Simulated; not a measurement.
The fermium ion Fm3+, 97 electrons, occupied as [Rn] 5f9.25 6d1.75 (fractional occupations, a model configuration).

All-electron calculation, Dirac Kohn-Sham, PBE, spin-unpolarised, spherical densities, point nucleus; open shells are shared between the two j in proportion to 2j + 1. Program: a radial shooting solver on a logarithmic mesh with Libxc functionals.

Energy parts (hartree):
part                       energy
total                 -34920.6063
kinetic                45297.2566
electron-nucleus      -92373.4301
Hartree                12715.5235
exchange-correlation    -559.9564

Orbitals (lengths in bohr, moments of r in powers of bohr):
1s1/2: occ. 2; eigenvalue (hartree) -5240.757; <r^2> 0.0002039; <r^4> 1.230e-07; <r> 0.01196
2s1/2: occ. 2; eigenvalue (hartree) -1012.334; <r^2> 0.002964; <r^4> 0.00001595; <r> 0.04936
2p1/2: occ. 2; eigenvalue (hartree) -978.0790; <r^2> 0.002003; <r^4> 8.894e-06; <r> 0.03949
2p3/2: occ. 4; eigenvalue (hartree) -762.8680; <r^2> 0.003160; <r^4> 0.00001968; <r> 0.05089
3s1/2: occ. 2; eigenvalue (hartree) -263.2194; <r^2> 0.01928; <r^4> 0.0005674; <r> 0.1292
3p1/2: occ. 2; eigenvalue (hartree) -247.7791; <r^2> 0.01718; <r^4> 0.0004745; <r> 0.1208
3p3/2: occ. 4; eigenvalue (hartree) -197.1039; <r^2> 0.02321; <r^4> 0.0008439; <r> 0.1412
3d3/2: occ. 4; eigenvalue (hartree) -173.7498; <r^2> 0.01723; <r^4> 0.0005222; <r> 0.1211
3d5/2: occ. 6; eigenvalue (hartree) -164.0354; <r^2> 0.01880; <r^4> 0.0006116; <r> 0.1270
4s1/2: occ. 2; eigenvalue (hartree) -71.28861; <r^2> 0.08790; <r^4> 0.01106; <r> 0.2787
4p1/2: occ. 2; eigenvalue (hartree) -64.19059; <r^2> 0.08685; <r^4> 0.01104; <r> 0.2759
4p3/2: occ. 4; eigenvalue (hartree) -50.43124; <r^2> 0.1126; <r^4> 0.01838; <r> 0.3147
4d3/2: occ. 4; eigenvalue (hartree) -39.49173; <r^2> 0.1096; <r^4> 0.01836; <r> 0.3084
4d5/2: occ. 6; eigenvalue (hartree) -37.05446; <r^2> 0.1173; <r^4> 0.02098; <r> 0.3195
4f5/2: occ. 6; eigenvalue (hartree) -22.64280; <r^2> 0.1061; <r^4> 0.01952; <r> 0.3022
4f7/2: occ. 8; eigenvalue (hartree) -21.96570; <r^2> 0.1097; <r^4> 0.02079; <r> 0.3075
5s1/2: occ. 2; eigenvalue (hartree) -17.53064; <r^2> 0.3586; <r^4> 0.1794; <r> 0.5662
5p1/2: occ. 2; eigenvalue (hartree) -14.61275; <r^2> 0.3824; <r^4> 0.2073; <r> 0.5834
5p3/2: occ. 4; eigenvalue (hartree) -11.03702; <r^2> 0.4948; <r^4> 0.3476; <r> 0.6640
5d3/2: occ. 4; eigenvalue (hartree) -6.82166; <r^2> 0.5940; <r^4> 0.5260; <r> 0.7235
5d5/2: occ. 6; eigenvalue (hartree) -6.28886; <r^2> 0.6389; <r^4> 0.6098; <r> 0.7504
6s1/2: occ. 2; eigenvalue (hartree) -3.53086; <r^2> 1.657; <r^4> 3.904; <r> 1.219
6p1/2: occ. 2; eigenvalue (hartree) -2.62421; <r^2> 2.009; <r^4> 5.892; <r> 1.339
6p3/2: occ. 4; eigenvalue (hartree) -1.99943; <r^2> 2.761; <r^4> 11.18; <r> 1.570
5f5/2: occ. 3.96429; eigenvalue (hartree) -1.62854; <r^2> 1.194; <r^4> 2.685; <r> 1.002
5f7/2: occ. 5.28571; eigenvalue (hartree) -1.54546; <r^2> 1.258; <r^4> 3.005; <r> 1.027
6d3/2: occ. 0.7; eigenvalue (hartree) -0.99951; <r^2> 5.126; <r^4> 41.40; <r> 2.123
6d5/2: occ. 1.05; eigenvalue (hartree) -0.94900; <r^2> 5.596; <r^4> 49.17; <r> 2.219

The highest occupied level is 6d5/2 at -25.824 eV. Summed over all electrons, <r^2> = 52.72 bohr^2, which gives a Langevin (diamagnetic) susceptibility term of -41.8 x 10^-6 cm^3/mol.

Run time: the run behind this took 0.31 s on one thread (processor not recorded).
